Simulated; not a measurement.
Lr82+, configuration [Ar] 3d3.

Method: Dirac Kohn-Sham, exchange-only PBE, spin-unpolarised, spherical densities, finite nucleus; open shells fill j = l - 1/2 first; Fermi nuclear charge, rms radius 5.95 fm (estimated from 0.836 A^(1/3) + 0.57 fm); computed with a radial shooting solver on a logarithmic mesh with Libxc functionals.

Energy parts (hartree):
| part | energy |
|---|---|
| total | -29395.1548 |
| kinetic | 40870.6251 |
| electron-nucleus | -72836.9356 |
| Hartree | 2888.1472 |
| exchange | -316.9915 |

Orbitals (lengths in bohr, moments of r in powers of bohr):
| orbital | occ. | eigenvalue (hartree) | <r> | <r^4> | <r^2> |
|---|---|---|---|---|---|
| 1s1/2 | 2 | -5899.472 | 0.01143 | 1.046e-07 | 0.0001870 |
| 2s1/2 | 2 | -1360.939 | 0.04679 | 0.00001296 | 0.002669 |
| 2p1/2 | 2 | -1330.203 | 0.03712 | 7.055e-06 | 0.001778 |
| 2p3/2 | 4 | -1076.356 | 0.04876 | 0.00001642 | 0.002897 |
| 3s1/2 | 2 | -522.1986 | 0.1183 | 0.0003936 | 0.01617 |
| 3p1/2 | 2 | -509.7045 | 0.1097 | 0.0003176 | 0.01417 |
| 3p3/2 | 4 | -442.9553 | 0.1280 | 0.0005560 | 0.01905 |
| 3d3/2 | 3 | -426.1651 | 0.1087 | 0.0003186 | 0.01373 |
| 3d5/2 | 0 | -412.9676 | 0.1139 | 0.0003705 | 0.01496 |

The highest occupied level is 3d3/2 at -11596.5 eV. The density falls to 0.001 e/bohr^3 at r = 0.42 bohr. Summed over all electrons, <r^2> = 0.1989 bohr^2, which gives a Langevin (diamagnetic) susceptibility term of -0.158 x 10^-6 cm^3/mol. For comparison, the ionisation energy in NIST's Atomic Spectra Database is 11680 eV (theoretical). In exact Kohn-Sham theory the highest level is minus the ionisation energy, but local and semilocal functionals leave it too shallow, through self-interaction and a potential that decays too fast; potentials with the right tail come closer.

Beside tabulated values, note that spin-unpolarised runs miss the spin-polarisation part of the exchange energy of open shells.

Run time: the run behind this took 0.05 s of wall time on one thread (processor not recorded).
